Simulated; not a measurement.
Problem. Md86+, 15 electrons, occupied as [Ne] 3s2 3p3. All-electron calculation, scalar-relativistic Kohn-Sham, r2SCAN, spin-polarised, spherical densities, finite nucleus; open shells are filled with parallel spins first (spin-orbit coupling, left out, can overturn this in heavy ions); meta-GGA in the generalised Kohn-Sham scheme; Fermi nuclear charge, rms radius 5.89 fm (estimated from 0.836 A^(1/3) + 0.57 fm). Program: a radial shooting solver on a logarithmic mesh with Libxc functionals. Some entries of the table are withheld. Estimate them.

orbital,occ.,eigenvalue (Ry),<r> (bohr)
1s up,1,-11393.64,0.01180
1s down,1,-11391.66,0.01180
2s up,1,-2701.749,0.04906
2s down,1,-2700.903,0.04905
2p up,3,-2284.796,0.04690
2p down,3,-2283.247,0.04690
3s up,1,-1079.882,0.1208
3s down,1,-1074.472,0.1208
3p up,3,(1),0.1243
3p down,0,(2),0.1244

Solution. 
(1) 3p up eigenvalue (Ry): -960.4394
(2) 3p down eigenvalue (Ry): -955.1149

Timing: the calculation behind this took 0.13 s of wall time on one thread (processor not recorded).
